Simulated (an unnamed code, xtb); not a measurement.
One start relaxed at several levels (xtb for GFN2-xTB, else the unnamed code in def2-TZVP; the unnamed code runs restricted): C2H6F2Si (intended: SMILES C[Si](C)(F)F), positions of C1 and Si2 exchanged.

```xyz
11

C     -0.7205    -0.0291    -0.0576
Si     0.4213     0.8466    -1.2466
C      0.2849    -0.8181     1.3031
F     -1.7960     1.0838     0.6115
F     -1.5838    -1.2202    -0.8814
H      1.1290     0.1143    -1.6865
H     -0.1761     1.3155    -2.0552
H      0.9894     1.6301    -0.7043
H     -0.3937    -1.3384     2.0097
H      0.9926    -1.5501     0.8626
H      0.8530    -0.0342     1.8448
```
Charge 0, spin multiplicity 1.

Bonds are judged by distance (1.2 times the sum of covalent radii, 1.32 for bridging hydrogen, 1.5 where pieces are held stiffly; atoms across a flat four-ring of two O, N, S or halogen bridges, and doubly bridged s-block atoms, are not joined).

| level | first stationary point | lowering from it (kcal/mol) | final structure | point group | C–C bonds (Å) | C–F bonds (Å) | C–Si bonds (Å) | lowest mode (cm⁻¹) | rough cost (core-s, shared machine) |
|---|---|---|---|---|---|---|---|---|---|
| GFN2-xTB | minimum | 0.0 | CC(F)(F)[SiH3] | Cs | 1.515 | 1.377 | 1.940 | 83 | - |
| PBE | minimum | 0.0 | CC(F)(F)[SiH3] | Cs | 1.510 | 1.398 | 1.938 | 124 | 300 |
| PBE0 | minimum | 0.0 | CC(F)(F)[SiH3] | Cs | ___ | ___ | ___ | ___ | 500 |

Question: Estimate the withheld PBE0 entries.

Answer: 
- PBE0, C–C bonds (Å): 1.502
- PBE0, C–F bonds (Å): 1.376
- PBE0, C–Si bonds (Å): 1.926
- PBE0, lowest mode (cm⁻¹): 126

GFN2-xTB: Another start of this set ends 71.4 kcal/mol lower at this level (the intended structure, SMILES C[Si](C)(F)F; C2v).
PBE: Another start of this set ends 111.0 kcal/mol lower at this level (the intended structure, SMILES C[Si](C)(F)F; C2v).
PBE0: Another start of this set ends 114.9 kcal/mol lower at this level (the intended structure, SMILES C[Si](C)(F)F; C2v).
